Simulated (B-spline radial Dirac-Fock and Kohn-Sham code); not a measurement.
## The Hs atom: differential elastic cross section for electrons at 401 eV

Level of theory: relativistic (Dirac) partial waves in the static field of the Dirac-Fock atom with Furness-McCarthy exchange, without polarisation or absorption potentials; a radial atomic solver.

Input of the calculation (task.json; shells as n, l, electrons):

```json
{"items": [{
  "Z": 108,
  "q": 0,
  "cfg": [[1, 0, 2], [2, 0, 2], [2, 1, 6], [3, 0, 2], [3, 1, 6], [3, 2, 10], [4, 0, 2], [4, 1, 6], [4, 2, 10], [4, 3, 14], [5, 0, 2], [5, 1, 6], [5, 2, 10], [5, 3, 14], [6, 0, 2], [6, 1, 6], [6, 2, 6], [7, 0, 2]],
  "A": 269,
  "rrms": 5.9666,
  "do": "elastic",
  "energies": [[401.0, 0]],
  "theta": [0, 0.5, 1, 2, 4, 8, 12, 16, 24, 32, 45, 60, 75, 90, 105, 120, 135, 150, 165, 180]
}]}
```

Command: `python xray2_run.py task.json out`

| θ (°) | dσ/dΩ (Å²/sr) | Sherman function |
| --- | --- | --- |
| 0 | 33.2 | 0.000 |
| 0.5 | 33.0 | 0.000 |
| 1 | 32.7 | 0.000 |
| 2 | 31.2 | -0.001 |
| 4 | 26.1 | -0.002 |
| 8 | 13.3 | -0.007 |
| 12 | 4.62 | -0.020 |
| 16 | 1.20 | -0.059 |
| 24 | 0.584 | 0.036 |
| 32 | 0.754 | 0.111 |
| 45 | 0.0861 | 0.424 |
| 60 | 0.198 | -0.230 |
| 75 | 0.191 | -0.097 |
| 90 | 0.00708 | 0.861 |
| 105 | 0.0669 | -0.087 |
| 120 | 0.0197 | -0.544 |
| 135 | 0.0916 | -0.029 |
| 150 | 0.0124 | 0.115 |
| 165 | 0.160 | -0.007 |
| 180 | 0.449 | 0.000 |

Question: What integrated cross sections go with this distribution?

Answer: The total elastic cross section is 3.98 Å², the first transport cross section 1.07 Å² and the second, weighted with (3/2) sin²θ, 1.42 Å². The mean deflection is ⟨1 − cos θ⟩ = 0.268, and 8.8 % of the collisions scatter beyond 90°.

On this grid of angles the cross section has minima near 24°, 45°, 90°, 120°, 150°, from interference among the few low partial waves with large phase shifts.

Phase shifts modulo π (rad) for κ = −1 to −5: -1.177, -0.672, -0.031, 0.324, 0.395.
